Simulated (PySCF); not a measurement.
CH5Al. Atoms are numbered in the order given.

```xyz
7

Al     0.0072    -0.3463    -0.6244
H     -1.3340    -0.4829    -1.4682
H      1.3482    -0.9661    -1.2130
C     -0.0072     0.5910     1.0858
H     -0.0713     1.6726     0.9156
H      0.8894     0.4087     1.6823
H     -0.8824     0.3235     1.6855
```

Coordinates come from a PBE0-D3(BJ)/def2-TZVP optimisation.

Method: PySCF with HF/def2-TZVPD.

ESP charges are fitted to the potential on shells at 1.4 to 2.0 van der Waals radii. Atomic charges (e):

```
atom    IAO  meta-Löwdin  ESP fit
----  -----  -----------  -------
Al1    0.92            ?     1.00
H2    -0.26            ?    -0.35
H3    -0.26            ?    -0.35
C4    -0.80            ?    -0.67
H5     0.14            ?     0.13
H6     0.13            ?     0.12
H7     0.14            ?     0.12
```

Question: Some entries are withheld; supply them. (Estimate from the structure and the level; the computed values follow.)

Answer: 
- Al1, meta-Löwdin: 0.71
- H2, meta-Löwdin: -0.20
- H3, meta-Löwdin: -0.20
- C4, meta-Löwdin: -0.64
- H5, meta-Löwdin: 0.11
- H6, meta-Löwdin: 0.11
- H7, meta-Löwdin: 0.11
